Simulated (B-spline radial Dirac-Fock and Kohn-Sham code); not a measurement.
Ionisation of each subshell: Am

System: the free americium atom in the configuration [Rn] 5f6 7s2 7p1 (an excited configuration); nuclear rms radius 5.9048 fm (A = 243).

Model: ΔSCF Dirac-Fock with Breit, self-energy and vacuum polarisation, finite nucleus, configuration average. Program: a radial atomic solver. Electron correlation is not included. Energies are counted from the vacuum level.

All terms are in eV, carry their sign (relaxation lowers the binding energy) and add up to the binding energy; ⟨r⟩ is the mean radius of the orbital in the initial state.

```csv
subshell,−ε (Koopmans),relaxation,Breit,self-energy,vacuum polarisation,binding energy,⟨r⟩ (bohr)
1s,125915.1,-109.68,-537.07,-389.35,101.89,124980.9,0.013
2s,24007.5,-66.53,-67.73,-65.06,16.50,23824.7,0.054
2p1/2,23151.2,-72.60,-112.17,-6.72,2.17,22961.9,0.043
2p3/2,18652.0,-65.87,-58.33,-6.01,-0.48,18521.3,0.054
3s,6215.8,-38.82,-13.55,-15.28,3.88,6152.0,0.140
3p1/2,5826.0,-40.51,-22.85,-1.97,0.56,5761.2,0.131
3p3/2,4770.4,-36.79,-11.06,-1.60,-0.15,4720.7,0.150
3d3/2,4160.7,-40.64,-9.91,0.96,-0.17,4111.0,0.130
3d5/2,3952.0,-39.44,-6.54,0.44,-0.16,3906.3,0.135
4s,1665.3,-19.39,-3.14,-4.10,1.05,1639.7,0.304
4p1/2,1486.6,-19.60,-5.43,-0.44,0.14,1461.3,0.302
4p3/2,1203.5,-17.64,-2.22,-0.35,-0.06,1183.2,0.337
4d3/2,919.3,-17.99,-1.67,0.30,-0.06,899.9,0.333
4d5/2,867.4,-17.42,-0.85,0.17,-0.05,849.3,0.344
4f5/2,492.7,-18.40,-0.03,0.27,-0.04,474.5,0.331
4f7/2,479.0,-18.09,0.33,0.22,-0.04,461.4,0.336
5s,395.0,-8.98,-0.69,-1.02,0.26,384.6,0.631
5p1/2,321.5,-8.68,-1.18,-0.07,0.03,311.6,0.654
5p3/2,252.3,-7.61,-0.38,-0.04,-0.02,244.3,0.730
5d3/2,141.4,-6.76,-0.19,0.10,-0.02,134.5,0.811
5d5/2,130.8,-6.45,-0.02,0.07,-0.02,124.3,0.838
5f,15.42,-3.88,0.12,0.06,-0.01,11.70,1.256
6s,67.77,-2.80,-0.12,-0.20,0.05,64.71,1.393
6p1/2,43.60,-2.58,-0.18,0.01,0.00,40.85,1.538
6p3/2,31.28,-2.04,-0.04,0.01,-0.01,29.21,1.775
7s,7.42,-0.36,-0.01,-0.02,0.00,7.05,3.898
7p,3.75,-0.10,0.00,0.01,0.00,3.64,5.806
```

For the deepest level, K (1s), the Breit terms make up -0.430 % of the binding energy, QED -0.230 % and orbital relaxation -0.088 %.

Spin-orbit splittings: 2p 4440.6 eV, 3p 1040.5 eV, 3d 204.7 eV, 4p 278.1 eV, 4d 50.59 eV, 4f 13.08 eV, 5p 67.36 eV, 5d 10.16 eV.

Values without a named source are computed, but for edge energies of neutral atoms, which are taken from tables.
